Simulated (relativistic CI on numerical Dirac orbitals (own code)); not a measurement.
## Electric-dipole lines of Md⁵⁸⁺

Method of calculation: Dirac-Coulomb-Breit CI, separate exchange-only KLI orbitals for each configuration, QED by a radiative potential, unscaled Slater integrals (own radial code, finite nucleus).

Configuration list (outside the closed core [Ar] 3d10): 4s2.4p6.4d7, 4s2.4p6.4d6.4f, 4s2.4p5.4d8, 4s2.4p5.4d7.4f, 4s.4p6.4d8, 4s.4p6.4d7.4f, 4s2.4p6.4d6.5s, 4s2.4p6.4d5.4f.5s, 4s2.4p6.4d6.5p, 4s2.4p5.4d7.5s, 4s2.4p6.4d6.5f, 4s2.4p6.4d5.5s.5p, 4p6.4d8.4f, 4s2.4p6.4d6.6s, 4s.4p6.4d7.5s, 4p6.4d9, 4p5.4d10, 4p5.4d9.4f, 4s2.4p6.4d5.5s2, 4s2.4p6.4d4.4f.5s2, 4s2.4p5.4d5.4f.5s2, 4s.4p6.4d5.4f.5s2, 4p6.4d8.5s, 4p5.4d9.5s, 4p5.4d8.4f.5s, 4p6.4d7.5s2, 4p6.4d6.4f.5s2, 4p5.4d8.5s2, 4p5.4d7.4f.5s2. Double excitations out of closed p, d and f shells are left out; levels of such configurations are missing from the list, as are those of other unlisted configurations, and high levels can miss mixing partners.

```
λ vac (Å)                    Lower                          Upper   A (s⁻¹)  E lower (10³ cm⁻¹)  E upper (10³ cm⁻¹)
   26.149   4s2.4p6.4d7 4F_9/2 [1]   4s2.4p6.4d6.4f 2F°_7/2 [166]  3.20e+12                 0.0              3824.3
   26.282   4s2.4p6.4d7 2D_5/2 [3]   4s2.4p6.4d6.4f 2P°_3/2 [190]  9.04e+12               112.9              3917.9
   26.335   4s2.4p6.4d7 4F_9/2 [1]   4s2.4p6.4d6.4f 4D°_7/2 [159]  4.70e+12                 0.0              3797.2
   26.406   4s2.4p6.4d7 4F_9/2 [1]   4s2.4p6.4d6.4f 2G°_9/2 [158]  7.05e+12                 0.0              3787.0
   26.431   4s2.4p6.4d7 2D_5/2 [3]   4s2.4p6.4d6.4f 2D°_5/2 [186]  8.91e+12               112.9              3896.3
   26.519   4s2.4p6.4d7 2P_3/2 [2]   4s2.4p6.4d6.4f 2F°_5/2 [171]  4.41e+12                66.9              3837.7
   26.563   4s2.4p6.4d7 4F_9/2 [5]   4s2.4p6.4d6.4f 2G°_9/2 [309]  3.96e+12               748.8              4513.4
   26.631   4s2.4p6.4d7 4F_9/2 [5]   4s2.4p6.4d6.4f 4F°_7/2 [303]  4.85e+12               748.8              4503.8
   26.649   4s2.4p6.4d7 2D_5/2 [3]   4s2.4p6.4d6.4f 2F°_7/2 [180]  5.47e+12               112.9              3865.5
   26.649   4s2.4p6.4d7 4F_9/2 [1]   4s2.4p6.4d6.4f 4F°_9/2 [150]  1.87e+12                 0.0              3752.5
   26.658   4s2.4p6.4d7 4F_9/2 [1]  4s2.4p6.4d6.4f 4G°_11/2 [149]  1.64e+12                 0.0              3751.3
   26.752   4s2.4p6.4d7 4F_9/2 [1]  4s2.4p6.4d6.4f 4G°_11/2 [148]  5.42e+12                 0.0              3738.0
   26.757  4s2.4p6.4d7 2F_7/2 [10]   4s2.4p6.4d6.4f 2H°_9/2 [326]  4.02e+12               832.4              4569.7
   26.804   4s2.4p6.4d7 4F_7/2 [4]   4s2.4p6.4d6.4f 4G°_9/2 [290]  5.85e+12               715.8              4446.5
   26.818  4s2.4p6.4d7 2H_11/2 [9]  4s2.4p6.4d6.4f 2I°_13/2 [311]  7.88e+12               792.1              4521.0
   26.884  4s2.4p6.4d7 2H_11/2 [9]  4s2.4p6.4d6.4f 2H°_11/2 [306]  5.68e+12               792.1              4511.8
   26.899   4s2.4p6.4d7 4P_3/2 [6]   4s2.4p6.4d6.4f 2F°_5/2 [299]  5.57e+12               768.9              4486.5
   27.010   4s2.4p6.4d7 4F_9/2 [5]  4s2.4p6.4d6.4f 2H°_11/2 [291]  5.71e+12               748.8              4451.2
   27.038  4s2.4p6.4d7 2H_9/2 [15]  4s2.4p6.4d6.4f 2I°_11/2 [383]  5.53e+12              1515.6              5214.1
   27.121   4s2.4p6.4d7 4P_5/2 [7]   4s2.4p6.4d6.4f 4D°_7/2 [295]  3.72e+12               779.5              4466.7
```

Terms are leading LS components. Brackets give the number of a level in order of energy, since labels repeat. The list gives strong lines, with weight on those to low levels, without lines whose two gauges differ by over a factor of 2.5, among the lowest 400 of 10512 levels, so that lines to higher ones, which can be the strongest, are missing. Levels whose partners in the same complex of configurations lie outside the list can be far off, and so can their lines. Rates are taken at the computed energies, electric ones in the length gauge.

At this charge energies of transitions that change n are usually good to better than 1 %, and those within a shell (Δn = 0) to a few per cent.

LS names give the leading component of a level, which can be under half, so a name can repeat, a term be missing and a line seem to break the LS rules.

Cost: the run behind this took 21 s on one thread of Arm Neoverse N1. The host was shared with other jobs.
